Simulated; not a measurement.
Results of a calculation; reference values are marked as such.
Lr XVIII, 86 electrons, occupied as [Hg] 5f6. Code: a radial shooting solver on a logarithmic mesh with Libxc functionals. Model: scalar-relativistic Kohn-Sham, PBE, spin-unpolarised, spherical densities, finite nucleus; Fermi nuclear charge, rms radius 5.95 fm (estimated from 0.836 A^(1/3) + 0.57 fm).

Radial electron density D(r) = 4 pi r^2 rho(r):

```
   r/bohr * D(r) (the largest magnitude, 206, reaches the edge; | marks zero)
 0.002114 |                      *
 0.002842 |                             *
 0.003821 |                                   *
 0.005138 |                                       *
 0.006853 |                                        *
 0.009213 |                                      *
  0.01239 |                                   *
  0.01652 |                                   *
  0.02221 |                                           *
  0.02986 |                                                     *
  0.03983 |                                                      *
  0.05355 |                                              *
    0.072 |                                             *
   0.0968 |                                                      *
   0.1291 |                                              *
   0.1736 |                                   *
   0.2334 |                                        *
   0.3113 |                               *
   0.4185 |                *
   0.5626 |              *
   0.7504 |         *
    1.009 |   *
    1.356 |*
    1.824 *
    2.432 *
```

D(r) has 4 maxima, at r = 0.00669, 0.0356, 0.102, 0.243 bohr, and minima at 0.0143, 0.0633, 0.176 bohr, inside which lie 1.80, 10.71, 30.29 electrons.

The run behind this took 4.1 s of wall time on one thread (processor not recorded).
